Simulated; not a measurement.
Consider the redistribution: `[F][Ge]([Cl])([Cl])[Cl]` + `[SeH]C1O[SiH2]1` → `[Cl][Ge]([Cl])([Cl])[SeH]` + `FC1O[SiH2]1`.

Program: an electronic-structure code. Geometries: PBE0-D4/def2-TZVP. ΔE: electronic, gas phase. CCSD(T)/CBS is the MP2 limit (def2-TZVPP, def2-QZVPP) plus CCSD(T) − MP2 in def2-TZVPP, frozen cores. DFT in def2-TZVPP. B3LYP here is the variant with VWN-RPA as its local correlation; programs differ in this. For Ge, Se outer-core shells are correlated without core-valence functions, which leaves a few kJ/mol of doubt a bond. Scalar relativity is left out up to krypton. One conformer a species, not always the lowest.

Is it downhill or uphill in electronic energy at CCSD(T)/CBS, and by how much? (Best estimate.)

The program gave: Uphill: ΔE = +24.0 kJ/mol.

What do these levels give: ωB97X-V, ωB97M-V, PBE, PBE0, B3LYP, MP2/def2-TZVPP, SCS-MP2/def2-TZVPP, CCSD/def2-TZVPP, HF/def2-QZVPP, MP2/def2-QZVPP, SCS-MP2/def2-QZVPP, MP2/CBS(def2)? (Best estimate.)

The program gave: ωB97X-V 19.0, ωB97M-V 17.4, PBE 10.4, PBE0 11.1, B3LYP 15.1, MP2/def2-TZVPP 31.7, SCS-MP2/def2-TZVPP 32.0, CCSD/def2-TZVPP 26.2, HF/def2-QZVPP 22.8, MP2/def2-QZVPP 31.0, SCS-MP2/def2-QZVPP 32.1, MP2/CBS(def2) 28.7 kJ/mol.

Largest T1 diagnostic among the species: 0.015.

In def2-TZVPP, CCSD(T) changes the Hartree–Fock value by +7.3 kJ/mol (the triples alone add +0.8 kJ/mol) and MP2 changes it by +12.0 kJ/mol.

Wall times of runs on species here (5 to 8 atoms): PBE0-D4/def2-TZVPP single point (4 runs), 2.2 to 4.1 s each; B97M-V/def2-TZVPP single point (3 runs), 7.5 to 8 s each; PBE0-D4/def2-TZVP relaxation (4 runs), 21 to 27 s each; PBE0-D4/def2-TZVP vibrational analysis (3 runs), 78 s to 2.4 min each. They ran on 2 to 4 threads of Arm Neoverse V1 or Arm Neoverse V2. The hosts were shared, and the program was a development build.
